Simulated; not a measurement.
`CS[SiH]1CC1` + `N=CCO` → `COCC=N` + `S[SiH]1CC1`  (substitution at a C–S bond)

Isolated molecules relaxed with PBE0-D4/def2-TZVP; ΔE leaves out vibrations. CBS: MP2 limit from def2 TZ/QZ plus the TZ coupled-cluster correction, frozen cores. DFT in def2-TZVPP. One conformer a species, not always the lowest.

| level | ΔE (kcal/mol) |
| --- | --- |
| r2SCAN-D4 | 12.0 |
| PBE0-D4 | 12.5 |
| r2SCAN | 11.9 |
| MP2/def2-TZVPP | 12.1 |
| SCS-MP2/def2-TZVPP | 10.5 |
| CCSD(T)/def2-TZVPP | 10.2 |
| HF/CBS(def2) | 8.1 |
| CCSD/CBS(def2) | 11.1 |

Problem. What does CCSD(T)/CBS give? (An estimate is asked.)

Solution. The program gave: +11.5 kcal/mol. The listed levels differ from it by 0.5, 1.0, 0.4, 0.6, -1.0, -1.3, -3.4, -0.4 kcal/mol.

Largest T1 diagnostic among the species: 0.012.

In def2-TZVPP, CCSD(T) changes the Hartree–Fock value by +2.2 kcal/mol (the triples alone add +0.5 kcal/mol) and MP2 changes it by +4.0 kcal/mol.

CCSD(T)/CBS has its own doubt, a few kJ/mol and more with outer-core shells, so smaller differences from it don't rank the levels.

Wall times of runs on species here (9 to 13 atoms): PBE0-D4/def2-TZVPP single point (4 runs), 2.4 to 4 s each; PBE0-D4/def2-TZVP vibrational analysis (3 runs), 1.7 to 3.4 min each. They ran on 2 to 4 threads of various Arm Neoverse and Intel Xeon processors. The hosts were shared with other jobs. The program was a development build.
